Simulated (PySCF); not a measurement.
## [AcCl4]-: tetrahedral to square-planar path

All numbers come from B3LYP/[Ac Stuttgart RSC 1997 with ECP60, Cl def2-SVP], scalar-relativistic core potentials, density fitting, no spin–orbit coupling, PySCF.

Rigid scan from the singlet minimum (Ac–Cl 2.772 Å (×4); Cl–Ac–Cl 109.5° (×6)). Coordinate: D2d path, angle between each bond and the S4 axis (54.74 tetrahedral, 90 square planar), bonds fixed. Energies in kJ/mol from the minimum.

```
angle of the bonds to the S4 axis (°)  E (kJ/mol)
                                 45.0        27.1
                                 50.0         6.3
                                 54.7         0.0
                                 60.0         6.7
                                 66.0        26.0
                                 72.0        51.8
                                 78.0        78.0
                                 84.0        97.7
                                 90.0       105.0
```

With the bonds held, the square planar shape lies 105.0 kJ/mol from the minimum.

The basis has no diffuse functions, which an anion would want. With an element this heavy the missing spin–orbit coupling can shift these numbers.

Other isomers or separated fragments may lie lower.

The scan took of the order of 5 core-minutes on a shared host.
